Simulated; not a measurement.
Th84+, configuration [He] 2s2 2p2. Calculated with a radial shooting solver on a logarithmic mesh with Libxc functionals: non-relativistic Kohn-Sham, PBE, spin-polarised, spherical densities, point nucleus; open shells are filled with parallel spins first (spin-orbit coupling, left out, can overturn this in heavy ions); relativity is left out, which matters for an element this heavy.

Unscreened Slater integrals over Kohn-Sham orbitals (hartree). They are taken over the spin-up orbitals.

\begin{tabular}{lr}
integral & value \\ \hline
F0(2p,2p) & 15.866 \\
F2(2p,2p) & 7.6582 \\
F0(2p,2s) & 14.225 \\
G1(2p,2s) & 7.7988 \\
F0(2p,1s) & 21.273 \\
G1(2p,1s) & 4.3421 \\
F0(2s,2s) & 13.229 \\
F0(2s,1s) & 18.474 \\
G0(2s,1s) & 1.9000 \\
F0(1s,1s) & 55.926 \\
\end{tabular}

Derived for the open shells (J is the average intra-shell exchange parameter used in DFT+U). 2p: J = F2/5 = 1.532 hartree.

Cost: the run behind this took 0.05 s of wall time on one thread (processor not recorded).
